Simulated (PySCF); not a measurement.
**A survey of 17O NMR shifts**

Computed data (PySCF 2.14.0 with density-fitted response routines): structure optimised with GFN2-xTB, shieldings: GIAO PBE0/pcSseg-1. One conformer, fast rotation and ring inversion assumed for equivalent nuclei, no relativistic terms, no solvent.

Shieldings were converted by a linear fit to measured shifts: 17O: δ = 266.70 − 0.911σ (rms 10.7 ppm, 155 shifts, 12.2 ppm with the 3 outliers that the fit left out vs liquid water, solution or neat liquid). A few per cent of atoms miss by over 2 rms, more outside the fitted compound classes.

(1) Give the 17O shifts of `C=C[C@@]1(F)O[C@@H]1CF`, `COc1ccccc1OC`.

(2) Order these by 17O shift, lowest first.
A. C[SiH2]CC(=O)[SiH3]
B. C=COC(=C)C(F)F
C. [SiH3]S[C@@H]1CCCCO1

Answers

(1) 
| compound | environment | δ (ppm) |
| --- | --- | --- |
| C=C[C@@]1(F)O[C@@H]1CF | ether oxygen | 38.2 |
| COc1ccccc1OC | ether oxygen (×2) | 46.4 |

(2) C (34.6 ppm, ether oxygen), B (134.0 ppm, ether oxygen), A (722.2 ppm, carbonyl oxygen).

Timing: 5 timed runs behind this (PBE0/pcSseg-1 NMR shielding; inputs of 14 to 20 atoms) needed 14 to 48 s of wall time each (median 24 s), on one thread of Arm Neoverse V2 (where recorded). Some hosts were shared, so the times are rough.
